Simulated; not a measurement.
# Relative stability

Two relaxed structures of CH5B2Cl, singlet (PBE0-D4/def2-TZVP; forces vanish, vibrations not checked).

A:

B1  (-0.379, 0.068, -0.067)
C2  (0.157, -0.145, 1.381)
B3  (0.164, -0.744, -1.413)
Cl4  (-0.667, -2.221, -1.871)
H5  (0.736, -1.054, 1.550)
H6  (-1.226, 0.910, -0.226)
H7  (0.834, 0.707, 1.555)
H8  (-0.620, -0.052, 2.144)
H9  (1.072, -0.422, -2.123)
(Å)

B:

```
atom    x (Å)    y (Å)    z (Å)
  B1  -0.7658   0.5188   0.0518
  C2   0.0644  -0.3983   0.7803
  B3   0.8458   0.0771  -0.3258
 Cl4  -1.1743  -3.2280  -1.1323
  H5   0.0110   0.8977  -0.9617
  H6  -1.7910   1.0941  -0.0918
  H7  -0.7386  -2.1550  -0.5673
  H8   0.0950  -1.0277   1.6498
  H9   1.8544   0.0959  -0.9465
```

Computed with an electronic-structure code (basis: def2-TZVPP); correlated methods freeze the cores. B3LYP uses VWN-RPA correlation.

Problem. Which structure is lower at CCSD(T), and by how much? (To be estimated.)

Solution. By the calculation: A, by 1.144 eV (electronic energy, against the other). By their contacts, A is CH₅B₂Cl ([CH3][BH][BH][Cl]) and B is a complex of CH₄B₂ ([H]1[BH]2[CH][BH]12) + HCl.

All methods give the same order:

```csv
method,E(B) − E(A) (eV)
PBE-D4,1.034
r2SCAN-D4,1.104
PBE0-D4,1.132
B3LYP-D4,1.192
wB97M-V,1.098
HF,1.567
MP2,1.038
CCSD,1.228
CCSD(T),1.144
```

T1 diagnostic: at most 0.012.

Labels in which every atom is bracketed show which atoms are joined, not bond orders.

For scale, one of the runs: CCSD(T)/def2-TZVPP, 205 basis functions, launched by `dft run in.yaml --threads 2 --pin off --events-out ev --progress --plain --max-ram 4352MiB`. Hardware: 2 CPU threads of an Arm Neoverse V1, shared host. Wall time 65 s; peak host memory 2.6 GiB.
